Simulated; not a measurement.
Reactions of C2H8Si (`CC[SiH3]`).

Gas-phase electronic energies from the program, PBE0-D4/def2-TZVP geometries. CBS: MP2 limit from def2 TZ/QZ plus the TZ coupled-cluster correction, frozen cores. This one scheme is used for every species. No spin–orbit coupling; open shells (•) take unrestricted orbitals. For Ti outer-core shells are correlated without core-valence functions, which leaves a few kJ/mol of doubt a bond. Scalar relativity is left out up to krypton. Each species was taken in one conformer, which may not be the lowest.

**Question.** Order these by ΔE at CCSD(T)/CBS, lowest first. (Best estimate.)
A. `CC[SiH3]` + `[F][Ti]([F])([SH])[Cl]` → `C[S][Ti]([F])([F])[Cl]` + `C[SiH3]`
B. `CC[SiH3]` → SiH₄ + `C=C`
C. `CC[SiH3]` → `C[SiH3]` + `[CH2]` (triplet)
D. `CC[SiH3]` + `CBO` → `CBOCC` + SiH₄
E. `CC[SiH3]` + `O[SiH](O)[SiH3]` → `O[SiH]([SiH3])O[SiH3]` + `CC`
F. `CC[SiH3]` + `ClCCl` → `[SiH3]CC(Cl)Cl` + CH₄
G. `CC[SiH3]` + `BO` → `BO[SiH3]` + `CC`
H. `CC[SiH3]` → `[CH3]`• + `[CH2][SiH3]`•

**Answer.** E (-111.3 kJ/mol), G (-90.6 kJ/mol), F (-27.5 kJ/mol), A (-7.2 kJ/mol), D (+66.4 kJ/mol), B (+135.2 kJ/mol), H (+388.9 kJ/mol), C (+424.1 kJ/mol).

Largest T1 diagnostic: 0.025, for `[F][Ti]([F])([SH])[Cl]`, so its coupled-cluster energy is less sure.

Wall-clock times of runs on species here: PBE0-D4/def2-TZVP vibrational analysis (18 runs), 1.7 s to 5 min each. They ran on 2 to 4 threads of various AMD EPYC and Arm Neoverse processors (where recorded), plus one NVIDIA H100 GPU for 3 of the runs. Some shared hosts and GPUs; development build.
